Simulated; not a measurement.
Reaction (isomerisation): `C1=[N][GeH2][CH2]1` → `[CH3][GeH2][C]#N`

Computed with an electronic-structure code on PBE0-D4/def2-TZVP structures; ΔE is electronic, products minus reactants. CCSD(T)/CBS is the MP2 limit (def2-TZVPP, def2-QZVPP) plus CCSD(T) − MP2 in def2-TZVPP, frozen cores. DFT in def2-TZVPP. For Ge outer-core shells are correlated without core-valence functions, which leaves a few kJ/mol of doubt a bond. Scalar relativity is left out up to krypton.

| level | ΔE (kcal/mol) |
| --- | --- |
| revPBE-D4 | -21.3 |
| BLYP-D4 | -26.6 |
| r2SCAN-D4 | -23.5 |
| BHLYP-D4 | -27.0 |
| r2SCAN | -23.5 |
| MP2/def2-SVP | -31.2 |
| CCSD/def2-SVP | -30.4 |
| MP2/CBS(def2) | -27.3 |

Q: What does CCSD(T)/CBS give? (Estimate.)

A: Computed: -26.3 kcal/mol. The listed levels differ from it by 5.0, -0.3, 2.8, -0.7, 2.8, -4.9, -4.1, -1.0 kcal/mol.

Q: What do rigid-rotor, harmonic-oscillator terms from PBE0-D4/def2-TZVP frequencies (298.15 K, 1 bar) make of the CCSD(T)/CBS value? (Best estimate.)

A: The calculation gave: ΔZPE = -1.2 kcal/mol, ΔH = -26.5 kcal/mol, ΔS = 31 J/(mol·K), ΔG = -28.7 kcal/mol.

Largest T1 diagnostic among the species: 0.013.

The D4 term adds +0.8 kcal/mol with B3LYP and +0.4 kcal/mol with PBE0; it sums over pairs of atoms, weighted by their polarisabilities, and B3LYP, whose exchange is more repulsive, gets the larger term. Leaving LDA and LC-ωPBE aside and taking each functional with its dispersion term where it has one, the values, not all of them listed here, spread over 8.0 kcal/mol, from B2PLYP to PBE-D4. LDA lies +7.6 kcal/mol from PBE without D4.

B3LYP here is the variant with VWN-RPA as its local correlation; programs differ in this.

CCSD(T)/CBS has its own doubt, a few kJ/mol and more with outer-core shells, so smaller differences from it don't rank the levels.

Wall-clock times of runs on species here (9 atoms): BLYP-D4/def2-TZVPP single point (2 runs), 2.6 to 3 s each; LC-wPBE/def2-TZVPP single point, 3.8 s; PBE0-D4/def2-TZVPP single point (2 runs), 4 to 4.7 s each; CCSD(T)/def2-SVP single point (2 runs), 7.5 to 12 s each; MP2/def2-QZVPP single point (2 runs), 33 to 48 s each; PBE0-D4/def2-TZVP vibrational analysis (2 runs), 3.1 to 4.5 min each. They ran on 2 threads of Arm Neoverse V1 (where recorded). Some hosts were shared, and the program was a development build.
